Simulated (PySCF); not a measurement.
# What settings do to a single point of Dy(OCH3)3

The sound run of Dy(OCH3)3 (singlet in the valence; each metal's 4f electrons, 9 of them, lie in its core potential, out of spins and levels) uses PySCF 2.14.0, RKS B3LYP, Dy lcecp-1-SVP with ECP55, O def2-SVP, C def2-SVP, H def2-SVP; non-relativistic Hamiltonian with scalar-relativistic core potentials where named; density fitting; no spin-orbit coupling, grid (50, 194), threshold 1e-8 Eh and 55 cycles, at the relaxed geometry:

```xyz
16

Dy    0.0000    0.0000   -0.0127
O     2.0665    0.0042   -0.0018
C     3.4541   -0.0007    0.0106
H     3.8756    0.2997   -0.9701
H     3.8637    0.7032    0.7634
H     3.8654   -1.0037    0.2452
O    -1.0368    1.7876   -0.0018
C    -1.7265    2.9917    0.0106
H    -2.1973    3.2065   -0.9701
H    -2.5408    2.9945    0.7634
H    -1.0635    3.8493    0.2452
O    -1.0297   -1.7917   -0.0018
C    -1.7276   -2.9910    0.0106
H    -1.6783   -3.5062   -0.9701
H    -1.3229   -3.6977    0.7634
H    -2.8019   -2.8457    0.2452
```

There Dy1 has a Mulliken charge of 1.15 e and the dipole about the centre of mass is 0.07 D. Each run below changes one thing and starts from free metal ions and neutral atoms unless it says otherwise; with 55 cycles, smearing, a level shift and second-order steps follow where DIIS fails, and their cycles count. Energy shifts count from the sound run. On f atoms grids over 110 angular points are at least (60, 302).

```
                                                       change    outcome  cycles  energy shift (eV)  largest force component (eV/Å)  charge on Dy1 (e)  dipole about the centre of mass (D)
                                             threshold 0.0001  converged       6             0.0000                            0.01               1.15                                 0.07
                                       all coordinates × 1.12  converged       9               4.97                            3.07               1.25                                 0.07
                       O7 put 0.8 Å from Dy1, limit 82 cycles  converged      16             157.27                          672.62               0.81                                 1.77
                                                grid (30, 86)  converged      10            -0.0164                            0.23               1.15                                 0.07
start from a density of up to 30 smeared cycles (not counted)  converged       7             0.0000                            0.01               1.15                                 0.07
```

Q: How does the run with this change end: spin (2S) set to 8, limit 77 cycles?

A: outcome converged, cycles 39, energy shift (eV) 25.60, largest force component (eV/Å) 10.97, charge on Dy1 (e) -1.23, dipole about the centre of mass (D) 1.07.

Unsound on purpose, so not properties of the compound: spin (2S) set to 8, limit 77 cycles; O7 put 0.8 Å from Dy1, limit 82 cycles.

Forces carry noise of the integration grid, about 0.01 to 0.03 eV/Å.

A frequency check found unstable modes (3, the lowest at -34 cm⁻¹), so the relaxed geometry is a saddle point, or these are noise. An lcecp potential fixes the number of 4f electrons, so in runs with it no electron can move into or out of that shell.

Time and hardware: 8 timed runs behind this (inputs of 16 atoms) took 6 to 40 s of wall time each (median 8.9 s), on 4 threads of Arm Neoverse V1. The hosts were shared, so the times are rough.
